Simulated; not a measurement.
Candidate structures and what became of them. TiCl2(OSiH3), drawn as [SiH3][O][Ti]([Cl])[Cl]. Multiplicity 2 throughout.

Start A:

```xyz
8

Ti     0.8234     0.5316     1.4177
Cl     0.8110    -0.7664     3.0903
Cl     1.9231     2.3220     1.6731
O      0.2687     0.0754    -0.1321
Si    -0.7574    -0.4371    -1.2821
H     -0.8481     0.6300    -2.2938
H     -2.0519    -0.6841    -0.6344
H     -0.1688    -1.6714    -1.8388
```
Charge 0, spin multiplicity 2.

Calculation: PBE0/def2-TZVP, unrestricted.

|  | start | first stationary point | final structure | point group; torsions Cl2-Ti1-O4-Si5, Ti1-O4-Si5-H6 (°) | ΔE (kcal/mol) |
|---|---|---|---|---|---|
| A | torsions set: Cl2-Ti1-O4-Si5 = 60 deg, Ti1-O4-Si5-H6 = 120 deg | very flat minimum | same bonds | C1; -122, -63 | 0.0 |
| B | torsions set: Cl2-Ti1-O4-Si5 = 120 deg, Ti1-O4-Si5-H6 = 120 deg | very flat minimum | same bonds | C1; -56, -74 | 0.0 |
| C | flat 2D drawing taken as the geometry | saddle of order 2 (C2v; mode on H; against the end: H–Si 1.51/1.53 against 1.48 Å; sorted bond angles differing by up to 71°, Si being held planar) | same bonds | Cs; -95, -175 | 0.0 |
| D | reference geometry (rough xTB geometry) | very flat minimum | same bonds | C1; -22, -151 | 0.0 |
| E | torsions set: Cl2-Ti1-O4-Si5 = 120 deg, Ti1-O4-Si5-H6 = 180 deg | very flat minimum | same bonds | C1; 165, 127 | 0.0 |

The Ti–O–Si unit relaxes to practically linear, so the final torsions about it are ill-defined and do not mark different conformers: the five ends are one structure, apart from an almost free turning of the SiH3 group. A symmetric start tends to keep its symmetry and may stop on a saddle point; such points were followed down their imaginary modes. ΔE is the electronic energy of the final structure above the lowest one found. Bonds are judged by distance (1.2 times the sum of covalent radii, 1.32 for bridging hydrogen, 1.5 where pieces are held stiffly; atoms across a flat four-ring of two O, N, S or halogen bridges, and doubly bridged s-block atoms, are not joined). These are local relaxations, not a global search.
The multiplicity was held at 2; other spin states were not compared, and one may lie lower.
